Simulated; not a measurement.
## Nudged elastic band run: Cu12H2S

Input file:

```yaml
crystal:
  lattice:
    - [5.105311, 0.0, 0.0]
    - [2.552655, 4.421329, 0.0]
    - [0.0, 0.0, 16.168469]
  atoms:
    - { symbol: Cu, position: [0.1666667, 0.1666667, 0.0618488] }
    - { symbol: Cu, position: [0.6666667, 0.1666667, 0.0618488] }
    - { symbol: Cu, position: [0.1666667, 0.6666667, 0.0618488] }
    - { symbol: Cu, position: [0.6666667, 0.6666667, 0.0618488] }
    - { symbol: Cu, position: [-0.16971785, 0.33493058, 0.18775749] }
    - { symbol: Cu, position: [0.33538609, 0.33516929, 0.18783697] }
    - { symbol: Cu, position: [-0.16655227, 0.83335891, 0.18654549] }
    - { symbol: Cu, position: [0.33541616, 0.82949488, 0.18783337] }
    - { symbol: Cu, position: [0.00039717, -0.00108082, 0.31077182] }
    - { symbol: Cu, position: [0.50052707, -0.00026874, 0.31062909] }
    - { symbol: Cu, position: [0.00022656, 0.50096987, 0.31081014] }
    - { symbol: Cu, position: [0.50055595, 0.49986219, 0.31835334] }
    - { symbol: S, position: [0.51228132, 0.49178018, 0.46641708] }
    - { symbol: H, position: [0.70786274, 0.19625054, 0.48443076] }
    - { symbol: H, position: [0.72254874, 0.57135445, 0.48594857] }
basis:
  ecutwfc: 420.0
kpoints:
  mp_grid: { grid: [4, 4, 1] }
hamiltonian:
  xc: pbe
  dispersion: d3bj
scf:
  occupations: { method: gaussian, width: 0.15 }
  lower_state_search: "off"
neb:
  images: 5
  f_tol: 0.05
  initial_path: idpp
  max_iterations: 44
  constraints: [{ sites: [0, 1, 2, 3] }]
  final_atoms:
    - { symbol: Cu, position: [0.1666667, 0.1666667, 0.0618488] }
    - { symbol: Cu, position: [0.6666667, 0.1666667, 0.0618488] }
    - { symbol: Cu, position: [0.1666667, 0.6666667, 0.0618488] }
    - { symbol: Cu, position: [0.6666667, 0.6666667, 0.0618488] }
    - { symbol: Cu, position: [-0.16458389, 0.32949488, 0.18783337] }
    - { symbol: Cu, position: [0.33344768, 0.33335891, 0.18654549] }
    - { symbol: Cu, position: [-0.16461396, 0.83516929, 0.18783697] }
    - { symbol: Cu, position: [0.3302821, 0.83493058, 0.18775749] }
    - { symbol: Cu, position: [0.0005559, -0.00013781, 0.31835334] }
    - { symbol: Cu, position: [0.50022651, 0.00096987, 0.31081014] }
    - { symbol: Cu, position: [0.00052702, 0.49973126, 0.31062909] }
    - { symbol: Cu, position: [0.50039712, 0.49891918, 0.31077182] }
    - { symbol: S, position: [1.01228127, -0.00821982, 0.46641708] }
    - { symbol: H, position: [1.20786269, -0.30374946, 0.48443076] }
    - { symbol: H, position: [1.22254869, 0.07135445, 0.48594857] }
  order_check: true
```

Command:

```bash
$ dft run input.yaml --threads 4 --pin off --max-ram 10240MiB --backend cpu --events-out ev --progress --plain --runs-dir out
```

Output, in part (warnings, iteration lines):

```
NEB end point (image 0): max|allowed force component| = 1.130e-2 eV/Å (the criterion of neb.relax_end_points is 1.000e-2)
NEB end point (image 6): max|allowed force component| = 1.130e-2 eV/Å (the criterion of neb.relax_end_points is 1.000e-2)
NEB iter   1: max|band force component| = 1.635e0 eV/Å  barrier→ = 0.2416 eV  barrier← = 0.2416 eV  Δτ_max = 0.2000 Å  (83 SCF iters)
NEB iter   2: max|band force component| = 7.277e-1 eV/Å  barrier→ = 0.1597 eV  barrier← = 0.1597 eV  Δτ_max = 0.2000 Å  (54 SCF iters)
NEB iter   3: max|band force component| = 1.903e-1 eV/Å  barrier→ = 0.1298 eV  barrier← = 0.1298 eV  CI = image 3  Δτ_max = 0.2000 Å  (57 SCF iters)
NEB iter   4: max|band force component| = 2.864e-1 eV/Å  barrier→ = 0.1311 eV  barrier← = 0.1311 eV  CI = image 3  Δτ_max = 0.0993 Å  (52 SCF iters)
NEB iter   5: max|band force component| = 6.522e-2 eV/Å  barrier→ = 0.1302 eV  barrier← = 0.1302 eV  CI = image 3  Δτ_max = 0.1995 Å  (47 SCF iters)
NEB iter   6: max|band force component| = 1.071e-1 eV/Å  barrier→ = 0.1260 eV  barrier← = 0.1260 eV  CI = image 3  Δτ_max = 0.0994 Å  (48 SCF iters)
NEB iter   7: max|band force component| = 9.732e-2 eV/Å  barrier→ = 0.1224 eV  barrier← = 0.1224 eV  CI = image 3  Δτ_max = 0.0994 Å  (43 SCF iters)
NEB iter   8: max|band force component| = 6.433e-2 eV/Å  barrier→ = 0.1189 eV  barrier← = 0.1189 eV  CI = image 3  Δτ_max = 0.1977 Å  (42 SCF iters)
NEB iter   9: max|band force component| = 8.694e-2 eV/Å  barrier→ = 0.1179 eV  barrier← = 0.1179 eV  CI = image 3  Δτ_max = 0.0994 Å  (46 SCF iters)
NEB iter  10: max|band force component| = 7.377e-2 eV/Å  barrier→ = 0.1181 eV  barrier← = 0.1181 eV  CI = image 3  Δτ_max = 0.1727 Å  (42 SCF iters)
NEB iter  11: max|band force component| = 8.342e-2 eV/Å  barrier→ = 0.1178 eV  barrier← = 0.1178 eV  CI = image 3  Δτ_max = 0.0569 Å  (45 SCF iters)
NEB iter  12: max|band force component| = 2.942e-2 eV/Å  barrier→ = 0.1179 eV  barrier← = 0.1179 eV  CI = image 3  CI's point: of a kind that is not told: the force calls were inconclusive, a negative curvature could not be distinguished from the path's own, the only one lies far off the path, or fixed occupations may fill a level only in part  Δτ_max = 0.0000 Å  (453 SCF iters)
```

The forces met the threshold. By the program's own check the climbing image is of a kind that is not told: the force calls were inconclusive, a negative curvature could not be distinguished from the path's own, the only one lies far off the path, or fixed occupations may fill a level only in part (lowest curvatures found: -0.13 and 0.11 eV/Å²). Limits of this set-up: coarse k mesh, thin slab, slab without dipole correction.

Final band (atoms are numbered from 1 in the order of the input):

```tsv
image	path coordinate (Å)	energy (eV)	Cu12–S13 (Å)	Cu9–S13 (Å)
0	0.00	0.000	2.39	3.55
1	1.05	0.015	2.42	3.21
2	2.09	0.062	2.53	2.86
3	3.14	0.118	3.20	2.81
4	3.88	0.069	3.20	2.46
5	4.62	0.004	3.47	2.39
6	5.35	0.000	3.55	2.39
```

Run time: 21 min on 4 threads of Intel(R) Xeon(R) Platinum 8259CL CPU @ 2.50GHz (Skylake/Cascade Lake), with other jobs on the host, peak memory 3 GiB.
